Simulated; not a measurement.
Results of a calculation; reference values are marked as such.
All-electron atom: Lv I in [Rn] 5f14 6d10 7s2 7p4 (a chosen configuration; the ground configuration is not known). Code: a radial shooting solver on a logarithmic mesh with Libxc functionals. Model: Dirac Kohn-Sham, AM05, spin-unpolarised, spherical densities, finite nucleus; open shells fill j = l - 1/2 first; Fermi nuclear charge, rms radius 6.12 fm (estimated from 0.836 A^(1/3) + 0.57 fm).

Spin-orbit splittings of the eigenvalues, e(l+1/2) - e(l-1/2), with zeta = 2 splitting/(2l+1) and mean radii in bohr:

shell  occ.  splitting (eV)  zeta (eV)  <r> j=l-1/2  <r> j=l+1/2
2p        6           13300       8868      0.02866      0.04281
3p        6            3236       2158      0.09196       0.1172
3d       10           526.3      210.5      0.09965       0.1063
4p        6           933.4      622.3       0.2097       0.2554
4d       10           144.4      57.76       0.2463       0.2581
4f       14           43.00      12.29       0.2369       0.2423
5p        6           275.3      183.5       0.4269       0.5147
5d       10               ?          ?       0.5397       0.5648
5f       14           8.542      2.441       0.6348       0.6496
6p        6           62.90      41.94       0.8901        1.108
6d       10           5.578      2.231        1.363        1.459
7p        4           6.198      4.132        2.364        3.440

Estimate the 5d splitting.

Answer. 37.88 eV (zeta = 15.15 eV).

Run time: the calculation behind this needed 0.2 s of wall time on one thread (processor not recorded).
